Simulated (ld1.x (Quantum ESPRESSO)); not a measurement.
## Building the RRKJ potential for Te (BP86, scalar-relativistic).

| Quantity | Value |
| --- | --- |
| Element | Te (Z = 52) |
| Generator | ld1.x (Quantum ESPRESSO) 7.5 |
| Type | norm-conserving RRKJ (Kleinman–Bylander form) |
| Functional | BP86 |
| Relativity | scalar-relativistic |
| Frozen core | [Kr] |
| Valence charge | 16 |
| Reference configuration | 4d10 5s2 5p4 |
| Partial waves | 5s (bound): rc 1.55 bohr; 5p (bound): rc 1.55 bohr; 4d (bound): rc 1.30 bohr |
| Local potential | all-electron potential smoothed inside 1.40 bohr (lloc = -1) |
| Core correction | none |
| rho0 | 0.01 |

All-electron outer shells of the reference configuration (BP86, scalar-relativistic, ld1.x):

```csv
shell,level (eV),outermost node (bohr),outermost maximum (bohr)
4s,-164.47,0.38,0.70
4p,-114.48,0.38,0.74
4d,-41.73,0.36,0.81
5s,-15.25,0.91,1.80
5p,-6.07,1.00,2.17
```

Does the generator finish with these settings?

Yes, a potential is produced and its reference levels are reproduced.

Estimate the cutoffs (Ry, on a coarse ladder) from which the occupation-weighted sum of valence levels, in a spherical-Bessel basis at the reference potential, stays within 10 and 1 mRy of its value at 400 Ry.

90 Ry and 100 Ry.

Does the potential have ghost states?

Ghost states, extra bound levels that the all-electron valence spectrum of the same l lacks: s at -105.0 eV, p at -2.59 eV. A true bound ghost makes a file unfit for plane-wave use. The logarithmic derivative shows an extra or strongly shifted pseudo pole above the reference energy (p near -0.18 Ry).

Which valence shell sets the plane-wave cutoff?

4d: its level needs 90 Ry to come within 1 mRy, against 50 Ry for 5p.

Tests: 4d10 5s2 5p3; 4d10 5s2 5p2; 4d10 5s2 5p1; 4d10 5s1 5p4; 4d10 5s2 5p0; 4d10 5s2 5p3.5; 4d10 5s0 5p6. Which has the largest error in its energy relative to the reference configuration, and how large is it?

4d10 5s2 5p1, with +520 meV (all-electron minus pseudo) on +55.02 eV.

The run behind this took 3 s of wall time on one thread (processor not recorded).
